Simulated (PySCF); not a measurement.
Work out the structure from these simulated measurements.

Elements present: C, H, N and Si. Monoisotopic mass: 123.0504 u.

| Property | Result |
| --- | --- |
| Rotational structure | rotational constants A, B, C: 3.154, 0.774, 0.629 GHz [GFN2-xTB] |
| Polarisability | 109.8 au [CAM-B3LYP/def2-SVPD] |
| 13C NMR | chemical shifts (computed TMS as zero) by class: 168.5 (1 C), 139.0 (1 C), 135.0 (1 C), 108.5 (1 C), 105.8 (1 C), -4.5 (1 C) ppm [GIAO PBE0/pcSseg-1] |
| NMR, other nuclei | isotropic shieldings of nuclei other than C and H, by class: -94 (1 N), 418 (1 Si) ppm [GIAO PBE0/pcSseg-1] |
| 1H NMR | chemical shifts (computed TMS as zero) by class: 11.53 (1 H), 7.95 (1 H), 6.35 (1 H), 6.03 (1 H), 4.62 (2 H), 0.45 (3 H) ppm [GIAO PBE0/pcSseg-1] |
| UV, first state | lowest singlet excitation: 4.63 eV (268 nm, f = 0.003) [TDDFT CAM-B3LYP/def2-SVPD] |
| Dipole | 2.07 D [CAM-B3LYP/def2-SVPD] |

Gas-phase values; electronic properties from PySCF, density fitting. Levels stand in brackets. The structure is a single GFN2-xTB conformer in the gas phase; no vibrational or solvent corrections. Each NMR value is the plain mean over a class of atoms that symmetry, rotation or inversion makes alike.

**Question.** Which formula fits the mass and the elements?

**Answer.** C6H9NSi (calculated 123.0504). No other formula that holds each of these elements comes within 0.0003 u with a fitting electron parity and a possible valence count.

**Question.** Propose a structure and show how it fits.

**Answer.** Numbering: `[H]/[N:8]=[CH:7]\[C:2](=[CH2:1])[C:3]#[C:4][SiH2:5][CH3:6]`. Its formula, C6H9NSi, gives 4 degrees of unsaturation: 0 rings and 4 π bonds in the structure found. 6 carbons fall into 6 classes; from least to most shielded: imine carbon [C7] (168.5 ppm), terminal =CH2 carbon [C1] (139.0 ppm), fully substituted alkene carbon [C2] (135.0 ppm), alkyne carbon [C3] (108.5 ppm), alkyne carbon [C4] (105.8 ppm), Si-methyl carbon [C6] (-4.5 ppm). Hydrogen classes from least to most shielded: 1 H on an imine nitrogen, N8 (11.53 ppm), 1 H on an imine carbon, C7 (7.95 ppm), 1 H on a terminal =CH2 carbon, C1 (6.35 ppm), 1 H on a terminal =CH2 carbon, C1 (6.03 ppm), 2 H on an SiH2 silicon, Si5 (4.62 ppm), 3 H on an Si-methyl carbon, C6 (0.45 ppm). The other shieldings belong to: -94 ppm, imine nitrogen [N8]; 418 ppm, SiH2 silicon [Si5]. S1 is mainly HOMO−1→LUMO (weight 0.81); the largest Löwdin shares of the orbital it empties are 0.62 on the imine nitrogen, 0.15 on the imine carbon, 0.08 on the N–H hydrogen and 0.07 on the fully substituted alkene carbon, of the orbital it fills 0.30 on the terminal =CH2 carbon, 0.18 on the fully substituted alkene carbon, 0.13 on the imine nitrogen and 0.08 on an alkyne carbon. The optimised geometry has point group Cs and is an asymmetric top. Structure: `C=C(/C=N\[H])C#C[SiH2]C`. Computed isomers that give other values at the same levels: `C=C[SiH2]n1cccc1` (13C chemical shifts (computed TMS as zero) by class: 143.7 (1 C), 142.6 (1 C), 127.7 (2 C), 117.9 (2 C) ppm); `C1=C[SiH2]N(C2=CC2)C1` (13C chemical shifts (computed TMS as zero) by class: 157.1 (1 C), 129.5 (1 C), 128.9 (1 C), 67.9 (1 C), 63.8 (1 C), 12.0 (1 C) ppm); `[SiH3]Nc1ccccc1` (13C chemical shifts (computed TMS as zero) by class: 152.1 (1 C), 135.1 (2 C), 122.6 (1 C), 118.1 (2 C) ppm). The assignments are read from this structure; whether some other isomer fits the data as well wasn't checked.

Conformer computed: `[H]/[N:8]=[CH:7]\[C:2](=[CH2:1])[C:3]#[C:4][SiH2:5][CH3:6]`: C1–C2–C7–N8 180°.

Wall time of the runs with 17 atoms in the input: PBE0/pcSseg-1 NMR shielding (4 runs), 14 to 90 s each; TDDFT CAM-B3LYP/def2-SVPD, 2.4 min. They ran on one thread of Arm Neoverse V1 or Intel Xeon at 2.5 GHz (where recorded). Each time covers all that its run computed. Some hosts were shared with other jobs.
